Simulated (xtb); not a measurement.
Input for xtb:
```
$ xtb coord --gfn 1 --uhf 1 --json

# file coord
$coord
      1.1956583295       1.8968600297      -0.7714474690  c
     -1.2244277657       2.0038755792      -0.1471246085  c
     -1.9890196674      -0.6218346581       0.6816696611  c
      0.4124592585      -2.0976176924       0.3873794747  c
      2.2594728106      -0.5858484145      -0.4674950185  c
     -2.5008545960       3.5760557919      -0.1777752860  h
     -2.6577800801      -0.6221148667       2.6331707437  h
     -3.5008859071      -1.3678413301      -0.5071665682  h
      0.5481274213      -4.0780870482       0.8212519191  h
      4.1865354825      -1.0806215162      -0.8673731985  h
$end
```

Problem. Estimate the dipole moment that xtb with GFN1-xTB returns for this input.

Solution. 1.63 D

Problem. Predict the Mulliken partial charges (in e, not the CM5 ones) in atom order from GFN1-xTB.

Solution. C1 -0.06, C2 -0.05, C3 -0.03, C4 -0.05, C5 -0.02, H6 0.03, H7 0.05, H8 0.05, H9 0.03, H10 0.03

Problem. Predict the total energy from GFN1-xTB.

Solution. -13.113716 Ha
